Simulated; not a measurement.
All-electron atom: U+ in [Rn] 5f1 6d2 7s2 (not the ground configuration). All-electron calculation, scalar-relativistic Kohn-Sham, BLYP, spin-polarised, spherical densities, point nucleus; open shells are filled with parallel spins first (spin-orbit coupling, left out, can overturn this in heavy ions). Program: a radial shooting solver on a logarithmic mesh with Libxc functionals.

Radial electron density D(r) = 4 pi r^2 rho(r):

r (bohr),D(r) (e/bohr),spin D(r)
0.001404,34.19,-0.0000100
0.001648,41.38,-0.0000124
0.001934,49.69,-0.0000154
0.002251,58.60,-0.0000189
0.002642,68.99,-0.0000237
0.0031,80.19,-0.0000301
0.003609,91.26,-0.0000383
0.004235,102.8,-0.0000505
0.00497,113.6,-0.0000681
0.005786,122.4,-0.0000926
0.00679,129.1,-0.000130
0.007968,132.6,-0.000186
0.009351,132.4,-0.000265
0.01089,129.2,-0.000366
0.01277,123.8,-0.000499
0.01499,118.6,-0.000638
0.01745,116.6,-0.000728
0.02048,120.4,-0.000661
0.02403,131.6,-0.000208
0.02798,147.7,0.000921
0.03283,166.0,0.00336
0.03853,178.7,0.00774
0.04522,179.8,0.0146
0.05264,169.4,0.0237
0.06177,153.2,0.0352
0.07249,143.3,0.0469
0.08439,147.6,0.0562
0.09904,163.0,0.0633
0.1162,173.9,0.0712
0.1353,165.5,0.0889
0.1588,138.2,0.130
0.1863,112.0,0.197
0.2187,106.7,0.267
0.2545,118.1,0.290
0.2987,124.9,0.230
0.3505,109.5,0.101
0.4081,80.65,0.00329
0.4789,54.61,0.0436
0.562,42.82,0.272
0.6542,39.22,0.577
0.7678,34.06,0.825
0.901,25.56,0.902
1.057,17.67,0.876
1.231,13.07,0.888
1.444,10.34,1.01
1.695,8.037,1.17
1.973,5.800,1.23
2.316,3.823,1.13
2.718,2.498,0.878
3.164,1.689,0.585
3.713,1.068,0.312
4.357,0.5888,0.130
5.113,0.2636,0.0395
5.952,0.09654,0.00847
6.985,0.02482,0.000654
8.197,0.004500,-0.000151
9.542,0.0006168,-0.0000564

D(r) has 4 maxima, at r = 0.00856, 0.0424, 0.118, 0.292 bohr, and minima at 0.0173, 0.0748, 0.208 bohr, inside which lie 1.85, 10.86, 30.06 electrons.

Cost: the run behind this took 0.41 s of wall time on one thread (processor not recorded).
